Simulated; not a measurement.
A structure relaxed at PBE0-D4/def2-TZVP, charge 0, multiplicity 2:

```xyz
9

C    -0.017    0.470   -1.467
Si   -0.057    0.021    0.299
O     1.068    0.885    1.092
O     0.237   -1.563    0.577
Cl   -1.942    0.448    1.029
H     0.579   -0.084   -2.185
H    -0.577    1.306   -1.870
H     1.210    0.687    2.020
H    -0.501   -2.170    0.505
```

**Question.** Give its formula and SMILES.

**Answer.** CH4ClO2Si, `[CH2][Si](O)(O)Cl`.

**Question.** Summarise the bond lengths by kind.

**Answer.** 1 × C–Si 1.822 Å; 2 × C–H 1.084 to 1.085 Å; 2 × O–Si 1.625 to 1.634 Å; 1 × Cl–Si 2.066 Å; 2 × H–O 0.958 to 0.959 Å.

Program: an electronic-structure code.

Wall time of a run on this molecule (9 atoms): PBE0-D4/def2-TZVP relaxation, 20 s. It ran on one NVIDIA H100 GPU, with 2 threads of AMD EPYC 7R13. The host and GPU were shared with other jobs. The program was a development build.
